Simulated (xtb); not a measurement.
Here is a job for xtb.
```
$ xtb mol.xyz --gfn 1 --chrg -1 --uhf 1 --json

# file mol.xyz
21

C     -2.06491729    -2.04078407    -1.10590485
O     -1.08205652    -1.23177189    -1.61789232
Ge     0.30825601    -0.26860871    -0.30348070
O     -0.32070817     1.56639447    -0.47072555
C     -1.64474074     1.80675814    -0.80174900
O     -0.57514970    -0.78576013     1.35270534
C     -0.13626100    -0.25482545     2.55516056
O      2.24319209     0.21997936     0.47474435
C      2.65288809     1.52843695     0.52704253
H     -3.06333309    -1.63712416    -1.35142985
H     -2.00283432    -2.12280622    -0.01656641
H     -1.99312077    -3.05776868    -1.53015893
H     -2.27284069     1.89487224     0.09667007
H     -2.05970046     1.01124424    -1.42612172
H     -1.70458808     2.75425887    -1.35983278
H      0.93320940    -0.02964032     2.53516187
H     -0.67315663     0.67221652     2.80368968
H     -0.32272937    -0.98769113     3.35574427
H      3.58943185     1.66677209    -0.04142307
H      1.90259872     2.21014971     0.11524923
H      2.83883521     1.83274756     1.57244996
```

### Question
What does this run give for the total energy, partial charges in atom order?

### Answer

| Property | Result |
|---|---|
| total energy | -35.5897 Eh |
| partial charges in atom order | C1 0.20, O2 -0.58, Ge3 0.66, O4 -0.52, C5 0.19, O6 -0.52, C7 0.19, O8 -0.58, C9 0.20, H10 -0.03, H11 0.01, H12 -0.04, H13 -0.02, H14 0.01, H15 -0.03, H16 0.01, H17 -0.02, H18 -0.03, H19 -0.04, H20 0.01, H21 -0.03 |
